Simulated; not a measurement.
The nuclear charge of neutral radium is varied continuously with 88 electrons held in [Rn] 7s2. Calculated with a radial shooting solver on a logarithmic mesh with Libxc functionals: scalar-relativistic Kohn-Sham, r2SCAN, spin-polarised, spherical densities, finite nucleus; meta-GGA in the generalised Kohn-Sham scheme; Fermi nuclear charge, rms radius 5.7211 fm. By the Hellmann-Feynman theorem dE/dZ = E(electron-nucleus)/Z, the electronic potential at the nucleus (averaged over a nucleus of fixed radius). The scalar-relativistic energy here is not variational (the density holds large components alone), so the two differ by a part that grows with Z.

\begin{tabular}{lrrrrr}
Z & E (hartree) & E(electron-nucleus)/Z (hartree) & HOMO & e(HOMO) (eV) & <r> HOMO (bohr) \\ \hline
87.8 & -24821.9170 & -710.587 & 7s & -2.333 & 5.076 \\
87.9 & -24893.8581 & -711.904 & 7s & -2.819 & 4.939 \\
88 & -24965.9348 & -713.222 & 7s & -3.325 & 4.815 \\
88.1 & -25038.1471 & -714.542 & 7s & -3.849 & 4.702 \\
88.2 & -25110.4952 & -715.862 & 7s & -4.391 & 4.599 \\
88.3 & -25182.9792 & -717.183 & 7s & -4.949 & 4.503 \\
88.4 & -25255.5993 & -718.506 & 7s & -5.523 & 4.414 \\
88.5 & -25328.3555 & -719.829 & 7s & -6.112 & 4.331 \\
88.6 & -25401.2479 & -721.154 & 7s & -6.717 & 4.253 \\
88.7 & -25474.2768 & -722.480 & 7s & -7.335 & 4.180 \\
88.8 & -25547.4423 & -723.808 & 7s & -7.967 & 4.111 \\
88.9 & -25620.7444 & -725.136 & 7s & -8.613 & 4.046 \\
89 & -25694.1834 & -726.466 & 7s & -9.273 & 3.985 \\
\end{tabular}

The central difference of E at Z = 88 is -721.445 hartree, to compare with the third column; the second derivative is -13.6 hartree.

Time and hardware: 13 timed runs behind this took 0.27 to 0.28 s of wall time each (median 0.27 s), on one thread (processor not recorded).
